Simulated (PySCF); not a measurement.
A species of formula C9H8ClN has this rotational fingerprint, computed with PBE0-D3(BJ)/def2-SVP geometry optimisation, gas phase in PySCF 2.14.0:

| Property | Result |
| --- | --- |
| Rotational constants | A = 2420, B = 496.7, C = 472.6 MHz |
| Dipole components | \|μa\| = 0.40 D, \|μb\| = 1.12 D, \|μc\| = 1.21 D |
| Inertial defect | -156.92 u·Å² |
| κ | -0.98 |

Question: Which candidate fits, each taken in the one conformer that was computed?
A. `[CH2:1]=[C:2]([Cl:3])/[CH:4]=[N:5]\[c:6]1[cH:7][cH:8][cH:9][cH:10][cH:11]1` with C1–C2–C4–N5 27°, C4–N5–C6–C7 -116°
B. `[CH3:1][C:2]#[C:3][CH2:4][c:5]1[cH:6][cH:7][n:8][cH:9][c:10]1[Cl:11]` with C3–C4–C5–C6 0°
C. `[CH2:1]=[C:2]1[CH:3]=[C:4]([Cl:5])/[C:6]1=[CH:7]\[CH2:8][CH2:9][C:10]#[N:11]` with C6–C7–C8–C9 -102°, C7–C8–C9–C10 64°
D. `CN1C=CC2=CC=CC(Cl)=C21`
E. `[CH2:1]=[CH:2]/[N:3]=[CH:4]/[c:5]1[cH:6][cH:7][cH:8][cH:9][c:10]1[Cl:11]` with C1–C2–N3–C4 180°, N3–C4–C5–C6 0°
F. `[CH2:1]=[C:2]1[CH:3]=[C:4]([Cl:5])/[C:6]1=[CH:7]/[CH2:8][CH2:9][C:10]#[N:11]` with C6–C7–C8–C9 109°, C7–C8–C9–C10 179°

Answer: A. It is C=C(Cl)/C=N\c1ccccc1, a near-prolate asymmetric top, point group C1. The candidates at the same level (rigid rotor, commonest isotopes):

```json
{"SMILES": "C=C(Cl)/C=N\\c1ccccc1", "A (MHz)": "2420", "B (MHz)": "496.7", "C (MHz)": "472.6", "μa (D)": "0.40", "μb (D)": "1.12", "μc (D)": "1.21", "Δ (u·Å²)": "-156.92", "point group": "C1", "rotor": "near-prolate asymmetric top"}
{"SMILES": "C=C1C=C(Cl)/C1=C\\CCC#N", "A (MHz)": "1169", "B (MHz)": "759.3", "C (MHz)": "582.6", "μa (D)": "0.22", "μb (D)": "1.93", "μc (D)": "2.93", "Δ (u·Å²)": "-230.44", "point group": "C1", "rotor": "asymmetric top"}
{"SMILES": "Cn1ccc2cccc(Cl)c21", "A (MHz)": "1283", "B (MHz)": "1113", "C (MHz)": "598.2", "μa (D)": "0.75", "μb (D)": "1.78", "μc (D)": "0.00", "Δ (u·Å²)": "-3.20", "point group": "Cs", "rotor": "asymmetric top"}
{"SMILES": "C=C1C=C(Cl)/C1=C/CCC#N", "A (MHz)": "1810", "B (MHz)": "417.5", "C (MHz)": "348.7", "μa (D)": "3.63", "μb (D)": "0.10", "μc (D)": "0.41", "Δ (u·Å²)": "-40.22", "point group": "C1", "rotor": "near-prolate asymmetric top"}
{"SMILES": "CC#CCc1ccncc1Cl", "A (MHz)": "1540", "B (MHz)": "555.6", "C (MHz)": "410.4", "μa (D)": "2.81", "μb (D)": "0.52", "μc (D)": "0.00", "Δ (u·Å²)": "-6.27", "point group": "–", "rotor": "asymmetric top"}
{"SMILES": "C=C/N=C/c1ccccc1Cl", "A (MHz)": "1516", "B (MHz)": "590.6", "C (MHz)": "425.0", "μa (D)": "0.76", "μb (D)": "0.40", "μc (D)": "0.00", "Δ (u·Å²)": "0.00", "point group": "Cs", "rotor": "asymmetric top"}
```

`C=C1C=C(Cl)/C1=C\CCC#N` has B 53 % too high; `Cn1ccc2cccc(Cl)c21` has B 124 % too high; `CC#CCc1ccncc1Cl` has A 36 % too low; `C=C/N=C/c1ccccc1Cl` has A 37 % too low; `C=C1C=C(Cl)/C1=C/CCC#N` has C 26 % too low. No structure here is proved a minimum.

Time and hardware: 6 timed runs behind this (PBE0-D3(BJ)/def2-SVP geometry optimisation; inputs of 19 atoms) needed 2.5 to 7.4 min of wall time each (median 3.7 min), on one thread (processor not recorded).
